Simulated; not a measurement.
**Nudged elastic band run: FH4InO3**

Input file:

```yaml
crystal:
  periodic: [false, false, false]
  atoms:
    - { symbol: In, position_ang: [0.106214, 0.217, -0.156253] }
    - { symbol: O, position_ang: [0.048239, 0.089123, 2.186609] }
    - { symbol: H, position_ang: [-0.818767, -0.276097, 2.455134] }
    - { symbol: O, position_ang: [1.992452, -0.141729, -0.747] }
    - { symbol: H, position_ang: [1.976248, -0.903416, -1.360431] }
    - { symbol: O, position_ang: [-1.622361, -0.729661, -0.627884] }
    - { symbol: H, position_ang: [-2.283934, -0.033278, -0.814716] }
    - { symbol: F, position_ang: [-0.234763, 2.069644, 0.631416] }
    - { symbol: H, position_ang: [-0.119827, 1.072315, 2.057926] }
basis:
  gaussian: { orbitals: def2-SVP }
hamiltonian:
  xc: pbe
  dispersion: d4
neb:
  order_check: false
  images: 7
  f_tol: 0.05
  max_iterations: 60
  final_atoms:
    - { symbol: In, position_ang: [0.09769039, 0.32560783, -0.1154796] }
    - { symbol: O, position_ang: [-0.00705347, 0.04469441, 2.19940373] }
    - { symbol: H, position_ang: [-0.93086529, -0.24527291, 2.34940526] }
    - { symbol: O, position_ang: [1.88568871, -0.03144961, -0.96999955] }
    - { symbol: H, position_ang: [1.88073292, -0.95009047, -1.3055438] }
    - { symbol: O, position_ang: [-1.72675977, -0.54464983, -0.2733353] }
    - { symbol: H, position_ang: [-2.07933621, -0.43663473, -1.17812012] }
    - { symbol: F, position_ang: [-0.01155215, 2.15573914, 0.76674033] }
    - { symbol: H, position_ang: [-0.06504412, 1.04595717, 2.15173004] }
  initial_path:
    images:
      - { positions_ang: [[0.106214, 0.217, -0.156253], [0.048239, 0.089123, 2.186609], [-0.818767, -0.276097, 2.455134], [1.992452, -0.141729, -0.747], [1.976248, -0.903416, -1.360431], [-1.622361, -0.729661, -0.627884], [-2.283934, -0.033278, -0.814716], [-0.234763, 2.069644, 0.631416], [-0.119827, 1.072315, 2.057926]] }
      - { positions_ang: [[0.0801279, 0.16524962, -0.11797177], [0.03461161, 0.05534861, 2.22400381], [-0.8430906, -0.29159723, 2.50715832], [1.92649205, -0.09654828, -0.80817913], [1.99018533, -0.90456704, -1.3123896], [-1.64625835, -0.54009472, -0.72190254], [-2.26938716, -0.2310519, -0.81543037], [-0.15317385, 2.07185704, 0.65870701], [-0.07600593, 1.13530489, 2.01080528]] }
      - { positions_ang: [[0.0540418, 0.11349925, -0.07969053], [0.02098423, 0.02157422, 2.26139862], [-0.8674142, -0.30709746, 2.55918264], [1.86053209, -0.05136756, -0.86935827], [2.00412266, -0.90571808, -1.26434821], [-1.67015571, -0.35052844, -0.81592108], [-2.25484031, -0.4288258, -0.81614474], [-0.07158471, 2.07407009, 0.68599802], [-0.03218485, 1.19829479, 1.96368455]] }
      - { positions_ang: [[0.02795569, 0.06174887, -0.0414093], [0.00735684, -0.01220017, 2.29879343], [-0.8917378, -0.32259769, 2.61120697], [1.79457214, -0.00618684, -0.9305374], [2.01805999, -0.90686912, -1.21630681], [-1.69405306, -0.16096216, -0.90993962], [-2.24029347, -0.6265997, -0.81685912], [0.01000444, 2.07628313, 0.71328903], [0.01163622, 1.26128468, 1.91656383]] }
      - { positions_ang: [[0.00186959, 0.00999849, -0.00312807], [-0.00627054, -0.04597456, 2.33618823], [-0.9160614, -0.33809792, 2.66323129], [1.72861219, 0.03899388, -0.99171654], [2.03199732, -0.90802015, -1.16826542], [-1.71795041, 0.02860412, -1.00395816], [-2.22574662, -0.8243736, -0.81757349], [0.09159358, 2.07849617, 0.74058004], [0.0554573, 1.32427458, 1.8694431]] }
      - { positions_ang: [[0.02582479, 0.08890083, -0.03121595], [-0.00646627, -0.02330732, 2.30199211], [-0.91976237, -0.31489167, 2.58477478], [1.76788132, 0.02138301, -0.98628729], [1.99418122, -0.91853773, -1.20258501], [-1.72015275, -0.11470937, -0.82130244], [-2.18914402, -0.72743888, -0.90771015], [0.06580715, 2.09780692, 0.74712011], [0.02533194, 1.25469522, 1.94001484]] }
      - { positions_ang: [[0.04977999, 0.16780316, -0.05930383], [-0.00666201, -0.00064008, 2.26779598], [-0.92346335, -0.29168542, 2.50631827], [1.80715045, 0.00377214, -0.98085804], [1.95636512, -0.92905531, -1.23690461], [-1.72235509, -0.25802286, -0.63864673], [-2.15254142, -0.63050416, -0.9978468], [0.04002072, 2.11711766, 0.75366019], [-0.00479341, 1.18511587, 2.01058657]] }
      - { positions_ang: [[0.07373519, 0.2467055, -0.08739172], [-0.00685774, 0.02202717, 2.23359986], [-0.92716432, -0.26847917, 2.42786177], [1.84641958, -0.01383874, -0.9754288], [1.91854902, -0.93957289, -1.2712242], [-1.72455743, -0.40133634, -0.45599101], [-2.11593881, -0.53356945, -1.08798346], [0.01423428, 2.1364284, 0.76020026], [-0.03491877, 1.11553652, 2.0811583]] }
      - { positions_ang: [[0.09769039, 0.32560783, -0.1154796], [-0.00705347, 0.04469441, 2.19940373], [-0.93086529, -0.24527291, 2.34940526], [1.88568871, -0.03144961, -0.96999955], [1.88073292, -0.95009047, -1.3055438], [-1.72675977, -0.54464983, -0.2733353], [-2.07933621, -0.43663473, -1.17812012], [-0.01155215, 2.15573914, 0.76674033], [-0.06504412, 1.04595717, 2.15173004]] }
```

Run as:

```bash
$ dft run input.yaml --threads 2 --pin off --max-ram 3072MiB --backend cpu --events-out ev --progress --plain --runs-dir out
```

Output, in part (warnings, iteration lines, the closing report on the highest movable image, with atoms numbered from 0):

```
NEB end point (image 0): max|allowed force component| = 1.477e-2 eV/Å (the criterion of neb.relax_end_points is 1.000e-2)
NEB end point (image 8): max|allowed force component| = 2.023e-2 eV/Å (the criterion of neb.relax_end_points is 1.000e-2)
NEB iter   1: max|band force component| = 8.897e1 eV/Å  barrier→ = 11.3147 eV  barrier← = 11.3017 eV  Δτ_max = 0.2000 Å  (251 SCF iters)
NEB iter   2: max|band force component| = 8.573e0 eV/Å  barrier→ = 1.0520 eV  barrier← = 1.0390 eV  Δτ_max = 0.1679 Å  (245 SCF iters)
NEB iter   3: max|band force component| = 5.726e0 eV/Å  barrier→ = 0.7188 eV  barrier← = 0.7058 eV  Δτ_max = 0.2000 Å  (232 SCF iters)
NEB iter   4: max|band force component| = 1.002e0 eV/Å  barrier→ = 0.3227 eV  barrier← = 0.3097 eV  Δτ_max = 0.1990 Å  (236 SCF iters)
NEB iter   5: max|band force component| = 3.468e0 eV/Å  barrier→ = 0.7348 eV  barrier← = 0.7218 eV  Δτ_max = 0.1003 Å  (225 SCF iters)
NEB iter   6: max|band force component| = 1.783e0 eV/Å  barrier→ = 0.2855 eV  barrier← = 0.2725 eV  Δτ_max = 0.0999 Å  (218 SCF iters)
NEB iter   7: max|band force component| = 5.713e-1 eV/Å  barrier→ = 0.2121 eV  barrier← = 0.1991 eV  Δτ_max = 0.1979 Å  (215 SCF iters)
NEB iter   8: max|band force component| = 1.394e0 eV/Å  barrier→ = 0.1589 eV  barrier← = 0.1459 eV  Δτ_max = 0.1009 Å  (223 SCF iters)
NEB iter   9: max|band force component| = 4.204e-1 eV/Å  barrier→ = 0.1329 eV  barrier← = 0.1199 eV  CI = image 3  Δτ_max = 0.0711 Å  (209 SCF iters)
NEB iter  10: max|band force component| = 4.059e-1 eV/Å  barrier→ = 0.1177 eV  barrier← = 0.1047 eV  CI = image 3  Δτ_max = 0.0719 Å  (210 SCF iters)
NEB iter  11: max|band force component| = 9.770e-2 eV/Å  barrier→ = 0.1129 eV  barrier← = 0.0999 eV  CI = image 3  Δτ_max = 0.0390 Å  (203 SCF iters)
NEB iter  12: max|band force component| = 5.302e-2 eV/Å  barrier→ = 0.1115 eV  barrier← = 0.0985 eV  CI = image 3  Δτ_max = 0.0387 Å  (200 SCF iters)
NEB iter  13: max|band force component| = 4.178e-2 eV/Å  barrier→ = 0.1111 eV  barrier← = 0.0981 eV  CI = image 3  Δτ_max = 0.0000 Å  (391 SCF iters)
Total energy: -14082.77418767 eV, -517.5324057497 hartree
Atom 0 at     0.095666     0.342576    -0.204876 Å, force     0.003568    -0.011752     0.010573 eV/Å
Atom 1 at    -0.115478     0.013303     2.126615 Å, force     0.020901    -0.021383     0.003377 eV/Å
Atom 2 at    -1.022859    -0.164440     2.441626 Å, force    -0.005307     0.019265    -0.002397 eV/Å
Atom 3 at     1.968611    -0.138247    -0.758264 Å, force    -0.002691    -0.001883     0.000631 eV/Å
Atom 4 at     1.914192    -0.861236    -1.414261 Å, force     0.000940     0.000731    -0.002990 eV/Å
Atom 5 at    -1.668512    -0.204477    -1.033752 Å, force    -0.014162    -0.010309     0.007802 eV/Å
Atom 6 at    -2.153959    -0.765009    -0.396665 Å, force     0.014019     0.011746    -0.010152 eV/Å
Atom 7 at     0.080042     2.120005     0.803378 Å, force    -0.002257     0.026040    -0.000106 eV/Å
Atom 8 at    -0.054200     1.021426     2.061000 Å, force    -0.015011    -0.012456    -0.006737 eV/Å
Dipole moment:    -0.455077    -0.598397     0.327555 e Å
```

It converged. A vibrational analysis at the climbing image gives one clearly imaginary mode, 189i cm⁻¹: a first-order saddle point.

Final band:

| image | path coordinate (Å) | energy (kcal/mol) |
| --- | --- | --- |
| 0 | 0.00 | 0.0 |
| 1 | 0.45 | 0.7 |
| 2 | 0.90 | 1.9 |
| 3 | 1.35 | 2.6 |
| 4 | 1.75 | 2.0 |
| 5 | 2.14 | 1.1 |
| 6 | 2.54 | 0.7 |
| 7 | 2.93 | 0.4 |
| 8 | 3.33 | 0.3 |

The run took 2.5 min on 2 threads of Arm Neoverse V2 (shared host), peak memory 0.14 GiB.
